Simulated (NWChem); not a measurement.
System: BH₃OCl₂; SMILES of its parts ClBCl.O

The following NWChem deck was run.

```
start job
memory heap 200 mb stack 900 mb global 1100 mb
geometry units angstroms noautosym nocenter noautoz
  B      0.185290     0.599268     0.000000
  H      0.340554     1.798866     0.000000
  Cl    -0.523089    -0.094289     1.549670
  Cl    -0.523089    -0.094289    -1.549670
  O      1.716799    -0.076022     0.000000
  H      1.673311    -0.669660     0.788698
  H      1.673311    -0.669660    -0.788698
end
basis spherical
  * library def2-svp
end
dft
  xc b3lyp
  iterations 150
  mulliken
end
task dft energy
esp
  recalculate
  probe 0.07
  range 0.3
  factor 1.0
  spacing 0.02
end
task esp
```

Output (shortened):

```
             Northwest Computational Chemistry Package (NWChem) 7.3.0
             --------------------------------------------------------

                             Geometry "geometry" -> ""
                             -------------------------

 Output coordinates in angstroms (scale by  1.889725989 to convert to a.u.)

  No.       Tag          Charge          X              Y              Z
 ---- ---------------- ---------- -------------- -------------- --------------
    1 B                    5.0000     0.18529000     0.59926800     0.00000000
    2 H                    1.0000     0.34055400     1.79886600     0.00000000
    3 Cl                  17.0000    -0.52308900    -0.09428900     1.54967000
    4 Cl                  17.0000    -0.52308900    -0.09428900    -1.54967000
    5 O                    8.0000     1.71679900    -0.07602200     0.00000000
    6 H                    1.0000     1.67331100    -0.66966000     0.78869800
    7 H                    1.0000     1.67331100    -0.66966000    -0.78869800

 Effective nuclear repulsion energy (a.u.)     199.4880217698

                                 NWChem DFT Module
                                 -----------------

 Summary of "ao basis" -> "ao basis" (spherical)
 ------------------------------------------------------------------------------
       Tag                 Description            Shells   Functions and Types
 ---------------- ------------------------------  ------  ---------------------
 B                          def2-svp                 6       14   3s2p1d
 H                          def2-svp                 3        5   2s1p
 Cl                         def2-svp                 8       18   4s3p1d
 O                          def2-svp                 6       14   3s2p1d

            General Information
            -------------------
          SCF calculation type: DFT
          Wavefunction type:  closed shell.
          No. of atoms     :     7
          No. of electrons :    50
           Alpha electrons :    25
            Beta electrons :    25
          Charge           :     0
          Spin multiplicity:     1
          Use of symmetry is: off; symmetry adaption is: off
          Maximum number of iterations: 150
          AO basis - number of functions:    79
                     number of shells:    37
          Convergence on energy requested:  1.00D-06
          Convergence on density requested:  1.00D-05
          Convergence on gradient requested:  5.00D-04

              XC Information
              --------------
                         B3LYP Method XC Potential
                     Hartree-Fock (Exact) Exchange  0.200
                        Slater Exchange Functional  0.800 local
                    Becke 1988 Exchange Functional  0.720 non-local
              Lee-Yang-Parr Correlation Functional  0.810
                  VWN I RPA Correlation Functional  0.190 local

             Grid Information
             ----------------
          Grid used for XC integration:  medium
          Radial quadrature: Mura-Knowles
          Angular quadrature: Lebedev.
          Tag              B.-S. Rad. Rad. Pts. Rad. Cut. Ang. Pts.
          ---              ---------- --------- --------- ---------
          B                   0.85       49           8.0       434
          H                   0.35       45           9.0       434
          Cl                  1.00       88          10.0       590
          O                   0.60       49           8.0       434
          Grid pruning is: on
          Number of quadrature shells:   409
          Spatial weights used:  Erf1

      Superposition of Atomic Density Guess
      -------------------------------------

 Sum of atomic energies:       -1019.34002396

      Non-variational initial energy
      ------------------------------

 Total energy =   -1020.508198
 1-e energy   =   -1804.038216
 2-e energy   =     584.041996
 HOMO         =      -0.377917
 LUMO         =       0.090052

     ---------------------------------------------
      Total Density - Mulliken Population Analysis
     ---------------------------------------------

    Atom       Charge   Shell Charges
 -----------   ------   -------------------------------------------------------
    1 B    5     4.43   1.99  0.82  0.10  1.06  0.35  0.11
    2 H    1     1.11   0.74  0.36  0.01
    3 Cl  17    17.39   2.00  1.99  1.23  0.71  5.94  2.18  3.32  0.01
    4 Cl  17    17.39   2.00  1.99  1.23  0.71  5.94  2.18  3.32  0.01
    5 O    8     8.36   1.99  1.09  0.57  2.94  1.77  0.01
    6 H    1     0.66   0.50  0.09  0.06
    7 H    1     0.66   0.50  0.09  0.06

   convergence    iter        energy       DeltaE   RMS-Dens  Diis-err
 ---------------- ----- ----------------- --------- --------- ---------
 d= 0,ls=0.0,diis     1  -1021.9568614743 -1.22D+03  1.41D-02  5.74D-01
 d= 0,ls=0.0,diis     2  -1021.9696432206 -1.28D-02  8.11D-03  4.25D-01
 d= 0,ls=0.0,diis     3  -1022.0225538403 -5.29D-02  2.02D-03  3.65D-02
 d= 0,ls=0.0,diis     4  -1022.0276429582 -5.09D-03  2.54D-04  6.54D-04
 d= 0,ls=0.0,diis     5  -1022.0277137537 -7.08D-05  6.43D-05  6.11D-05
  Resetting Diis
 d= 0,ls=0.0,diis     6  -1022.0277189897 -5.24D-06  2.37D-05  9.25D-06
 d= 0,ls=0.0,diis     7  -1022.0277198598 -8.70D-07  9.89D-06  3.90D-07

         Total DFT energy =    -1022.027719859804
      One electron energy =    -1806.686139236858
           Coulomb energy =      655.492748902222
    Exchange-Corr. energy =      -70.322351295016
 Nuclear repulsion energy =      199.488021769848

 Numeric. integr. density =       49.999997967455

                       DFT Final Molecular Orbital Analysis
                       ------------------------------------

 Vector   23  Occ=2.000000D+00  E=-3.095679D-01
              MO Center= -4.7D-01, -8.6D-02,  3.0D-07, r^2= 3.5D+00
   Bfn.  Coefficient  Atom+Function         Bfn.  Coefficient  Atom+Function
  ----- ------------  ---------------      ----- ------------  ---------------
    30      0.339288  3 Cl px                48     -0.339288  4 Cl px
    31     -0.311021  3 Cl py                49      0.311021  4 Cl py
    27      0.243120  3 Cl px                45     -0.243120  4 Cl px
    28     -0.234571  3 Cl py                46      0.234571  4 Cl py
    24      0.142295  3 Cl px                42     -0.142295  4 Cl px

 Vector   24  Occ=2.000000D+00  E=-2.921701D-01
              MO Center= -4.9D-01, -6.4D-02, -3.0D-06, r^2= 3.6D+00
   Bfn.  Coefficient  Atom+Function         Bfn.  Coefficient  Atom+Function
  ----- ------------  ---------------      ----- ------------  ---------------
    32      0.348094  3 Cl pz                50      0.348094  4 Cl pz
    29      0.257538  3 Cl pz                47      0.257538  4 Cl pz
    31      0.225046  3 Cl py                49     -0.225047  4 Cl py
    30      0.214328  3 Cl px                48     -0.214329  4 Cl px
    28      0.173236  3 Cl py                46     -0.173237  4 Cl py

 Vector   25  Occ=2.000000D+00  E=-2.913125D-01
              MO Center= -2.7D-01,  3.1D-01,  3.0D-06, r^2= 3.5D+00
   Bfn.  Coefficient  Atom+Function         Bfn.  Coefficient  Atom+Function
  ----- ------------  ---------------      ----- ------------  ---------------
    31      0.385398  3 Cl py                49      0.385397  4 Cl py
    28      0.291696  3 Cl py                46      0.291695  4 Cl py
    16     -0.282034  2 H  s                 15     -0.257249  2 H  s
     5      0.204559  1 B  py                25      0.168327  3 Cl py
    43      0.168327  4 Cl py                 8      0.116045  1 B  py

 Vector   26  Occ=0.000000D+00  E=-4.014880D-03
              MO Center=  1.6D+00, -7.9D-01,  2.0D-08, r^2= 3.2D+00
   Bfn.  Coefficient  Atom+Function         Bfn.  Coefficient  Atom+Function
  ----- ------------  ---------------      ----- ------------  ---------------
    58      0.891787  5 O  s                 71     -0.829862  6 H  s
    76     -0.829862  7 H  s                 63     -0.311872  5 O  py
    60     -0.241175  5 O  py                57      0.218697  5 O  s
     8     -0.176380  1 B  py                70     -0.172329  6 H  s
    75     -0.172329  7 H  s                 16      0.151022  2 H  s

 Vector   27  Occ=0.000000D+00  E= 5.642164D-02
              MO Center=  1.5D+00, -6.2D-01, -1.6D-08, r^2= 3.5D+00
   Bfn.  Coefficient  Atom+Function         Bfn.  Coefficient  Atom+Function
  ----- ------------  ---------------      ----- ------------  ---------------
    71      1.190408  6 H  s                 76     -1.190408  7 H  s
    64     -0.538216  5 O  pz                 9     -0.468552  1 B  pz
    61     -0.341001  5 O  pz                 6      0.246230  1 B  pz
    70      0.223847  6 H  s                 75     -0.223847  7 H  s
    23      0.189401  3 Cl s                 31      0.188513  3 Cl py

 Vector   28  Occ=0.000000D+00  E= 8.263810D-02
              MO Center= -8.7D-03,  6.5D-01,  1.0D-09, r^2= 3.1D+00
   Bfn.  Coefficient  Atom+Function         Bfn.  Coefficient  Atom+Function
  ----- ------------  ---------------      ----- ------------  ---------------
     7      1.028331  1 B  px                 4     -0.553496  1 B  px
    71     -0.347728  6 H  s                 76     -0.347728  7 H  s
     8     -0.306629  1 B  py                16      0.293555  2 H  s
    32     -0.273439  3 Cl pz                50      0.273439  4 Cl pz
    63     -0.270365  5 O  py                62      0.232243  5 O  px

     ---------------------------------------------
      Total Density - Mulliken Population Analysis
     ---------------------------------------------

    Atom       Charge   Shell Charges
 -----------   ------   -------------------------------------------------------
    1 B    5     4.89   1.99  0.81  0.02  1.51  0.44  0.13
    2 H    1     1.06   0.74  0.30  0.01
    3 Cl  17    17.19   2.00  1.98  1.26  0.68  5.93  2.17  3.14  0.02
    4 Cl  17    17.19   2.00  1.98  1.26  0.68  5.93  2.17  3.14  0.02
    5 O    8     8.07   1.99  1.10  0.54  2.90  1.53  0.01
    6 H    1     0.80   0.64  0.09  0.07
    7 H    1     0.80   0.64  0.09  0.07

     -------------------------------------------
      Total Density - Lowdin Population Analysis
     -------------------------------------------

    Atom       Charge   Shell Charges
 -----------   ------   -------------------------------------------------------
    1 B    5     5.42   1.96  0.57  0.29  1.41  0.88  0.31
    2 H    1     1.06   0.66  0.37  0.04
    3 Cl  17    16.95   2.00  1.95  1.03  0.76  5.82  2.28  3.09  0.02
    4 Cl  17    16.95   2.00  1.95  1.03  0.76  5.82  2.28  3.09  0.02
    5 O    8     7.86   1.97  0.86  0.53  2.68  1.79  0.02
    6 H    1     0.88   0.53  0.19  0.17
    7 H    1     0.88   0.53  0.19  0.17

     Multipole analysis of the density
     ---------------------------------

     L   x y z        total         alpha         beta         nuclear
     -   - - -        -----         -----         ----         -------
     0   0 0 0     -0.000000    -25.000000    -25.000000     50.000000

     1   1 0 0      1.355000      0.145550      0.145550      1.063901
     1   0 1 0     -0.808816     -0.066037     -0.066037     -0.676741
     1   0 0 1     -0.000000     -0.000000     -0.000000      0.000000

     2   2 0 0    -25.443961    -81.946920    -81.946920    138.449879
     2   1 1 0     -2.950963     -0.688991     -0.688991     -1.572981
     2   1 0 1      0.000000      0.000000      0.000000      0.000000
     2   0 2 0    -27.775630    -25.095471    -25.095471     22.415312
     2   0 1 1      0.000000      0.000000      0.000000      0.000000
     2   0 0 2    -29.486491   -162.753703   -162.753703    296.020915

                     NWChem Electrostatic Potential Fit Module
                     -----------------------------------------

 Atom parameters

 Number of atoms is                                    7
 Number of basis functions is                         79

 Grid parameters

 Maximum number of grid points is                  31193
 Number of grid points is                          31192
 Grid range                                     0.300000 nm
 Grid spacing                                   0.020000 nm
 Probe radius                                   0.070000 nm
 Atom radius factor                             1.000000

 Atomic radii

    1    0.100000
    5    0.158000
    8    0.136000
   17    0.169000
 FASTESP  F
  using M.O. file = ./job.movecs

    Atom              Coordinates                           Charge

                                                  ESP

    1 B     0.018529    0.059927    0.000000    0.300145
    2 H     0.034055    0.179887    0.000000   -0.093508
    3 Cl   -0.052309   -0.009429    0.154967   -0.248248
    4 Cl   -0.052309   -0.009429   -0.154967   -0.248149
    5 O     0.171680   -0.007602    0.000000   -0.450435
    6 H     0.167331   -0.066966    0.078870    0.369860
    7 H     0.167331   -0.066966   -0.078870    0.370333
                                            ------------
                                               -0.000000

 Dipole moment                                  1.606747

 Quadrupole moment Qxx                         -2.645195
                   Qyy                          5.464370
                   Qzz                         -2.819175

 RMS deviation kJ/mol                           0.074133

 RRMS %                                        17.943506
```

Level: B3LYP/def2-SVP. Structure relaxed at the PBE-D3(BJ)/def2-SVP level.
